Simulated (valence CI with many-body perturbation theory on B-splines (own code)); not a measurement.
## Energy levels of Hs5+

Method: valence CI with perturbative core correlation (CI+MBPT): three valence electrons over a frozen Dirac-Fock core [Rn] 5f14, a basis of 9 s, 9 p, 10 d, 8 f, 5 g, 3 h, 1 i functions for each j, with the one-electron correlation potential Σ1 (screened to all orders), the two-electron term Σ2, the three-electron term Σ3, Breit, model QED; selected single and double excitations, second order for the rest, scaled by the run's own slope (own B-spline code, finite nucleus).

No measured spectrum was set against this ion. As an estimate, terms of the open shell hold to 2 to 4 % of their energy, and close levels can change places; different configurations can be misplaced against each other by 1,000 to 8,000 cm⁻¹. Core correlation moves these levels by up to 19000 cm⁻¹, and in measured spectra 5 to 20 % of such shifts remained as error; rates that hang on mixing are uncertain with them.

Levels 1 to 45 of 68, with energies above the lowest level, (6d3/2^3) J=3/2. "Leading %" is the weight of the configuration and term that name the level; weights of strongly mixed levels are sums over their largest components and can fall short. In the jj column 3d3/2^4 stands for four electrons in 3d with j = 3/2. Lifetimes count E1, E2, E3, M1 and M2 decay at the calculated energies, and are blank where another channel may lead or the interval is too uncertain; long ones can be off by a factor of two.

```tsv
No.	Configuration	Term	J	E (cm⁻¹)	Leading %	Lifetime	g	Second component	Leading jj
1	6d3	4F	3/2	0.0	60		0.628	29 % 6d3 2D	6d3/2^3 (91 %)
2	6d3	4F	5/2	15243	88	9.69 ms	1.049	10 % 6d3 2D	6d3/2^2 6d5/2 (96 %)
3	6d3	4P	3/2	19934	36	11.0 ms	1.220	33 % 6d3 2P	6d3/2^2 6d5/2 (92 %)
4	6d3	4F	7/2	21898	54	157 ms	1.099	37 % 6d3 2G	6d3/2^2 6d5/2 (84 %)
5	6d3	4P	1/2	22858	51	29.6 ms	1.695	45 % 6d3 2P	6d3/2^2 6d5/2 (96 %)
6	6d3	2G	9/2	23684	43	17.3 s	1.090	34 % 6d3 2H	6d3/2^2 6d5/2 (94 %)
7	6d3	4P	5/2	36469	57	18.9 ms	1.366	20 % 6d3 2D	6d3/2^2 6d5/2 (62 %)
8	6d3	2G	7/2	37827	51	4.19 ms	1.054	45 % 6d3 4F	6d3/2 6d5/2^2 (90 %)
9	6d3	4F	9/2	40638	53	7.28 ms	1.134	46 % 6d3 2H	6d3/2 6d5/2^2 (88 %)
10	6d2 7s	4F	3/2	40711	41	7.08 ms	0.834	23 % 6d3 4P	6d3/2^2 7s (54 %)
11	6d3	4P	1/2	42335	48	6.28 ms	1.646	43 % 6d3 2P	6d3/2 6d5/2^2 (90 %)
12	6d2 7s	4F	5/2	44377	32	19.2 ms	1.149	18 % 6d3 4P	6d3/2^2 7s (60 %)
13	6d2 7s	4F	3/2	45435	46	4.58 ms	0.831	23 % 6d3 4P	6d3/2 6d5/2^2 (50 %)
14	6d3	2H	11/2	48383	99	15.1 ms	1.091		6d3/2 6d5/2^2 (99 %)
15	6d3	2D	5/2	49563	53	6.94 ms	1.117	27 % 6d3 2F	6d3/2 6d5/2^2 (62 %)
16	6d3	2F	7/2	53082	78	11.2 ms	1.118	9 % 6d3 2G	6d3/2 6d5/2^2 (84 %)
17	6d2 7s	4F	5/2	54135	42	8.35 ms	1.072	25 % 6d3 2D	6d3/2 6d5/2^2 (53 %)
18	6d3	2P	3/2	59242	38	4.23 ms	1.141	34 % 6d3 2D	6d5/2^3 (49 %)
19	6d3	2G	9/2	61193	49	3.50 ms	1.133	24 % 6d3 4F	6d5/2^3 (86 %)
20	6d2 7s	4P	1/2	61273	81	4.38 ms	2.484	14 % 6d2 7s 2S	6d3/2^2 7s (76 %)
21	6d2 7s	4F	7/2	63156	91	5.11 ms	1.226		6d3/2 6d5/2 7s (91 %)
22	6d2 7s	4P	5/2	69925	35	3.66 ms	1.254	24 % 6d2 7s 2D	6d3/2 6d5/2 7s (77 %)
23	6d2 7s	4P	3/2	71706	86	4.03 ms	1.595	7 % 6d2 7s 2D	6d3/2 6d5/2 7s (94 %)
24	6d2 7s	4F	9/2	73070	69	5.96 ms	1.265	24 % 6d2 7s 2G	6d3/2 6d5/2 7s (65 %)
25	6d2 7s	2F	5/2	73441	48	2.71 ms	1.097	26 % 6d3 2D	6d3/2 6d5/2 7s (63 %)
26	6d3	2D	3/2	74497	79	4.03 ms	0.878	6 % 6d 7s2 2D	6d3/2 6d5/2^2 (50 %)
27	6d2 7s	2D	3/2	80836	53	2.30 ms	0.976	15 % 6d2 7s 2P	6d3/2 6d5/2 7s (64 %)
28	6d2 7s	2G	7/2	81988	68	4.71 ms	0.963	25 % 6d2 7s 2F	6d3/2 6d5/2 7s (92 %)
29	6d3	2D	5/2	82049	36	2.00 ms	1.187	22 % 6d2 7s 4P	6d5/2^3 (51 %)
30	6d2 7s	2P	1/2	89349	72	2.41 ms	0.965	10 % 6d2 7s 4P	6d3/2 6d5/2 7s (76 %)
31	6d2 7s	2G	9/2	91565	68	2.66 ms	1.175	29 % 6d2 7s 4F	6d5/2^2 7s (72 %)
32	6d2 7s	2D	5/2	96813	50	1.97 ms	1.280	29 % 6d2 7s 4P	6d5/2^2 7s (85 %)
33	6d2 7s	2F	7/2	99246	64	1.77 ms	1.080	27 % 6d2 7s 2G	6d5/2^2 7s (92 %)
34	6d2 7s	2P	3/2	106160	53	1.91 ms	1.137	26 % 6d 7s2 2D	6d5/2^2 7s (45 %)
35	6d 7s2	2D	3/2	113140	61	1.44 ms	0.888	15 % 6d2 7s 2D	6d3/2 7s^2 (61 %)
36	6d2 7p	4G°	5/2	115970	54	761 ps	0.737	35 % 6d2 7p 2F°	6d3/2^2 7p1/2 (97 %)
37	6d2 7s	2S	1/2	118150	77	1.11 ms	1.883	13 % 6d2 7s 2P	6d5/2^2 7s (92 %)
38	6d2 7p	2D°	3/2	124140	40	271 ps	0.742	38 % 6d2 7p 4F°	6d3/2^2 7p1/2 (93 %)
39	6d 7s2	2D	5/2	132280	92	760 μs	1.200		6d5/2 7s^2 (92 %)
40	6d2 7p	4D°	1/2	135080	44	283 ps	0.679	33 % 6d2 7p 2P°	6d3/2^2 7p1/2 (92 %)
41	6d2 7p	4G°	7/2	139750	61	456 ps	1.020	12 % 6d2 7p 2G°	6d3/2 6d5/2 7p1/2 (98 %)
42	6d2 7p	4F°	5/2	140620	35	329 ps	1.084	19 % 6d2 7p 2D°	6d3/2 6d5/2 7p1/2 (98 %)
43	6d2 7p	2D°	3/2	146030	31	324 ps	1.179	23 % 6d2 7p 4D°	6d3/2 6d5/2 7p1/2 (92 %)
44	6d2 7p	4P°	1/2	148520	42	287 ps	1.699	29 % 6d2 7p 4D°	6d3/2 6d5/2 7p1/2 (98 %)
45	6d2 7p	2G°	9/2	149290	36	363 ps	1.075	35 % 6d2 7p 2H°	6d3/2 6d5/2 7p1/2 (91 %)
```

The ionisation energy to 6d2 3F_2 of the next ion comes out as 64.497 eV (NIST: 64 ± 0.5 eV (semi-empirical)). All 68 levels together are meant to be complete up to 197910 cm⁻¹.

The run behind this took 4.3 min of wall time on one thread of Intel Xeon at 2.3 GHz. The host was shared with other jobs, which can slow a run.
